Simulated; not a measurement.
The numbers below are computed, except where a source is named.
How relativity changes the ionisation of the curium ion Cm+ ([Rn] 5f7 7s2) to Cm2+ ([Rn] 5f8). Spin-unpolarised spherical Kohn-Sham, BLYP, point nucleus unless stated (finite: rms radius 5.8153 fm), a radial shooting solver on a logarithmic mesh with Libxc functionals. A level marked "c x" has the speed of light scaled by that factor and shares open shells by 2j + 1; other Dirac levels either fill j = l - 1/2 first or share by 2j + 1.

level                               E(Cm+) (hartree)  E(Cm2+) (hartree)  IE (eV)   HOMO  <r> HOMO (bohr)
non-rel.                                 -28397.6388        -28397.6649   -0.712     7s            3.967
scalar-rel.                              -31226.8135        -31226.4388   10.197     7s            3.473
scalar-rel., finite nucleus              -31200.3701        -31199.9974   10.141     7s            3.478
Dirac, 2j+1 shares                       -31367.5852        -31367.2020   10.427  7s1/2            3.479
Dirac, low j first                       -31367.7391        -31367.3256   11.252  7s1/2            3.484
Dirac, 2j+1 shares, finite nucleus       -31340.5293        -31340.1482   10.370  7s1/2            3.483
Dirac, c x 0.85                          -33255.0939        -33254.5014   16.121  5f7/2            1.331
Dirac, c x 100                           -28397.8624        -28397.8885   -0.711  7s1/2            3.967

NIST Atomic Spectra Database: 12.4 eV (semi-empirical). The relativistic part of the total energy of Cm+ is -2943 hartree (Dirac, 2j+1 shares, finite nucleus), 10 % of the non-relativistic value. Spin polarisation and multiplet splitting of open shells are left out at every level.

Beside tabulated values, note that relativity, absent from the non-relativistic runs, is large for the heavy elements, and spin-unpolarised runs miss the spin-polarisation part of the exchange energy of open shells, and scalar-relativistic runs lack spin-orbit coupling.

Cost: 16 timed runs behind this took 0.18 to 0.33 s of wall time each (median 0.28 s), on one thread (processor not recorded).
